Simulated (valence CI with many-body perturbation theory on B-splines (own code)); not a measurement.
**A CI+MBPT run for Es³⁶⁺**

Calculated by relativistic CI+MBPT: three valence electrons over a frozen Dirac-Fock core [Kr] 4d10 4f14, radial functions for each j: 3 s, 3 p, 2 d, 1 f, with the one-electron correlation potential Σ1 (screened to all orders), the two-electron term Σ2, the three-electron term Σ3, Breit, model QED; selected single and double excitations, second order for the rest, scaled by the run's own slope (own B-spline code, finite nucleus).

Command, and the settings that its task file holds:

```sh
python run_cv.py task.json out
```

```
atom Es  Z=99  mass_number=252  rms_radius_fm=5.8505
core [Kr] 4d10 4f14
valence 5s2 5p1
avg = 1
basis = S
breit = 1
cap = 10000
capref = 1200
cscale = 1
de = 0.0
dress = 0
eps = 2e-08
extrap = 1
h = 0.27
hh = 1
l2 = 3
lcore = 6
maxit = 60
n2 = 5
natural = 1
nlev = 21
nno = [0, 0, 0, 0, 0]
nroot = 26
nsp = [3, 3, 2, 1, 0]
pt2 = 1
qed = 1
rpa = 1
s1 = 1
s2 = 1
s3 = 1
screen = 1
tol = 2e-05
whole = 1
```

It took 30 s on 1 thread of Intel(R) Xeon(R) 6975P-C (Granite Rapids), with other jobs on the host.

Log. The first blocks belong to the next ion, which gives the ionisation energy. Fields: 2J, parity (1 odd), roots, reference size, generating configurations, candidates as configurations/state functions, variational space P, stored matrix elements, Davidson steps; e2 is the range of second-order energies in hartree. The first line gives the box (bohr), its intervals, the orbitals and the steps of their self-consistent field. Window is the range of levels sought, series limit the energy at which the first omitted orbital would enter, core excitation an estimate of the first excitation out of the core, left out the lowest levels not solved, and shifts from estimates the range by which levels moved from their first estimate, all in cm⁻¹.

```
rmax 4.0 intervals 58 orbitals 15 references ['5s2 5p', '5s 5p2', '5s2 5d', '5p3', '5s 5p 5d'] scf 3 t 0.7
2J=0 par=0 roots 2 ref 15 generators 2 cand 11/11 P 26/26 nnz 0 it 0
   second order: generators 7 cand 0/0 e2 -0.00000 -0.00000
reference levels 458, estimated 20, window 1968078 1/cm; series limit 6025063, core excitation 2460097
2J=1 par=1 roots 2 ref 34 generators 4 cand 69/94 P 121/167 nnz 0 it 0
2J=1 par=1 roots 2 ref 34 generators 9 cand 82/110 P 146/201 nnz 0 it 0
   second order: generators 11 cand 57/76 e2 -0.00000 -0.00000
2J=1 par=0 roots 3 ref 40 generators 5 cand 41/54 P 128/176 nnz 0 it 0
2J=1 par=0 roots 3 ref 40 generators 9 cand 56/75 P 157/215 nnz 0 it 0
   second order: generators 13 cand 57/76 e2 -0.00000 -0.00000
2J=3 par=1 roots 2 ref 54 generators 4 cand 60/121 P 156/284 nnz 0 it 0
2J=3 par=1 roots 2 ref 54 generators 8 cand 54/112 P 172/322 nnz 0 it 0
   second order: generators 13 cand 63/115 e2 -0.00000 -0.00000
2J=3 par=0 roots 4 ref 61 generators 8 cand 91/182 P 158/298 nnz 0 it 0
2J=3 par=0 roots 4 ref 61 generators 12 cand 75/147 P 182/342 nnz 0 it 0
   second order: generators 18 cand 67/129 e2 -0.00000 -0.00000
2J=5 par=0 roots 2 ref 63 generators 4 cand 39/84 P 140/267 nnz 0 it 0
2J=5 par=0 roots 2 ref 63 generators 10 cand 109/240 P 158/309 nnz 0 it 0
   second order: generators 13 cand 91/198 e2 -0.00000 -0.00000
left out: unestimated 2860672, estimated 2520540, shifts from estimates -1 to 0
operators 3.3
```

The Davidson iterations converged. The settings are bad on purpose, so the numbers may not be properties of the ion.

No measured spectrum was set against this ion. As an estimate, large intervals hold to a few tenths of a per cent, small ones and those within an open d or f shell to about a per cent. The list stops below the first excitations out of the core.

```
Valence energy                            : -161.0012 hartree
Ionisation energy                         : 1366.3 eV (NIST: 1360 ± 70 eV (theoretical))
Reference configurations for the orbitals : 5s2 5p, 5s 5p2, 5s2 5d, 5p3, 5s 5p 5d
Radial orbitals                           : 15
Box radius                                : 4.036 bohr
Largest variational space                 : 342
Lowest levels                             : (5s^2 5p1/2) J=1/2 0, (5s 5p1/2^2) J=1/2 665090, (5s^2 5p3/2) J=3/2 951020, (5s 5p1/2 5p3/2) J=3/2 [a] 1537300, (5s 5p1/2 5p3/2) J=5/2 1587400, (5s 5p1/2 5p3/2) J=3/2 [b] 1650600, (5s 5p1/2 5p3/2) J=1/2 1656600 cm⁻¹
```

Levels are named by their leading jj configuration (3d3/2^4 stands for four electrons in 3d with j = 3/2), which in mixed levels can hold well under half, so a name can repeat and another be missing. Letters in brackets count levels of one name in rising energy.
